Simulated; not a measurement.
Correlation energies from several functionals, in hartree. Species: Al2+ [Ne] 3s1; Cu [Ar] 3d10 4s1; Fr4+ [Hg] 6p3; Bi3+ [Hg]. Method: non-relativistic Kohn-Sham, PBE, spin-polarised, spherical densities, point nucleus; computed with a radial shooting solver on a logarithmic mesh with Libxc functionals. Every spin shell is full or empty, so the densities are truly spherical. Functionals are evaluated on that one density, not self-consistently.

[
 {"functional": "PW92", "Al2+": "-0.87709", "Cu": "-2.5436", "Fr4+": "-8.8839", "Bi3+": "-8.5235"},
 {"functional": "VWN5", "Al2+": "-0.88160", "Cu": "-2.5558", "Fr4+": "-8.9199", "Bi3+": "-8.5580"},
 {"functional": "PZ", "Al2+": "-0.87394", "Cu": "-2.5387", "Fr4+": "-8.8909", "Bi3+": "-8.5314"},
 {"functional": "Wigner", "Al2+": "-0.54273", "Cu": "-1.5138", "Fr4+": "-4.4537", "Bi3+": "-4.3536"},
 {"functional": "Chachiyo", "Al2+": "-0.86134", "Cu": "-2.5035", "Fr4+": "-8.7901", "Bi3+": "-8.4332"},
 {"functional": "PBE", "Al2+": "-0.39223", "Cu": "-1.3411", "Fr4+": "-5.2247", "Bi3+": "-5.0126"},
 {"functional": "P86", "Al2+": "-0.44106", "Cu": "-1.5246", "Fr4+": "-5.8721", "Bi3+": "-5.6298"},
 {"functional": "AM05", "Al2+": "-0.79096", "Cu": "-2.3404", "Fr4+": "-8.3879", "Bi3+": "-8.0394"},
 {"functional": "OP (B88)", "Al2+": "-0.43152", "Cu": "-1.3182", "Fr4+": "-4.4850", "Bi3+": "-4.3378"},
 {"functional": "TPSS", "Al2+": "-0.39370", "Cu": "-1.3438", "Fr4+": "-5.2202", "Bi3+": "-5.0110"},
 {"functional": "r2SCAN", "Al2+": "-0.39333", "Cu": "-1.3720", "Fr4+": "-5.2707", "Bi3+": "-5.0548"},
 {"functional": "Tao-Mo", "Al2+": "-0.35446", "Cu": "-1.2775", "Fr4+": "-5.1125", "Bi3+": "-4.9044"}
]

Run times: 4 timed runs behind this took 0.19 to 0.45 s of wall time each, on one thread (processor not recorded).
